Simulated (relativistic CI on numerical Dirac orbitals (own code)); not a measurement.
## Sensitivity of the levels of Cf LXIX to α and to the nuclear radius

Calculated at this level of theory: Dirac-Coulomb-Breit CI, orbitals from a KLI potential per configuration, derivatives by finite differences, unscaled Slater integrals, QED left out (own radial code, finite nucleus).

CI space (outside the closed core [Ar] 3d10): 4s2, 4s 4p, 4p2, 4s 4d, 4s 4f, 4d2, 4p 4d, 4f2. Levels of other configurations are missing.

With x = (α/α₀)² − 1 an excitation energy changes as ω = ω₀ + qx; K = 2q/ω₀ is the relative enhancement. Terms are leading LS components, so labels can repeat. The field-shift factor is F = δν/δ⟨r²⟩ for the transition from the lowest level.

Lowest level 4s2 1S_0.

| Level | ω₀ (cm⁻¹) | q (cm⁻¹) | K | F (GHz/fm²) |
| --- | --- | --- | --- | --- |
| 4s 4p 3P°_0 | 1219784 | 386900 | 0.634 | -23300 |
| 4s 4p 3P°_1 | 1320294 | 411300 | 0.623 | -23400 |
| 4p2 3P_0 | 2763689 | 833600 | 0.603 | -46900 |
| 4s 4p 3P°_2 | 4870452 | 5.75e+06 | 2.36 | -27300 |
| 4s 4p 1P°_1 | 5077480 | 5.74e+06 | 2.26 | -27200 |
| 4p2 3P_1 | 6328419 | 6.165e+06 | 1.95 | -50900 |
| 4p2 1D_2 | 6342383 | 6.15e+06 | 1.94 | -49700 |
| 4s 4d 3D_1 | 6869644 | 5.903e+06 | 1.72 | -27100 |
| 4s 4d 3D_2 | 6938580 | 5.932e+06 | 1.71 | -28000 |
| 4s 4d 3D_3 | 7591631 | 6.669e+06 | 1.76 | -27100 |
| 4s 4d 1D_2 | 7698404 | 6.678e+06 | 1.73 | -27500 |
| 4p 4d 3F°_2 | 8149446 | 6.31e+06 | 1.55 | -50700 |
| 4p 4d 3D°_1 | 8373800 | 6.331e+06 | 1.51 | -50800 |
| 4p 4d 3P°_2 | 8994240 | 7.089e+06 | 1.58 | -50700 |
| 4p 4d 3F°_3 | 9000878 | 7.087e+06 | 1.57 | -50200 |
| 4s 4f 3F°_2 | 9627050 | 6.654e+06 | 1.38 | -26900 |
| 4s 4f 3F°_3 | 9642206 | 6.679e+06 | 1.39 | -27000 |
| 4s 4f 3F°_4 | 9841415 | 6.869e+06 | 1.4 | -26900 |
| 4s 4f 1F°_3 | 9904283 | 6.9e+06 | 1.39 | -27500 |
| 4p2 3P_2 | 10009176 | 1.149e+07 | 2.3 | -54600 |
| 4p2 1S_0 | 10112896 | 1.151e+07 | 2.28 | -54600 |
| 4p 4d 3D°_2 | 11892680 | 1.167e+07 | 1.96 | -54600 |
| 4p 4d 3P°_0 | 11933460 | 1.167e+07 | 1.96 | -54600 |

At this charge energies of transitions that change n are usually good to better than 1 %, and those within a shell (Δn = 0) to a few per cent.
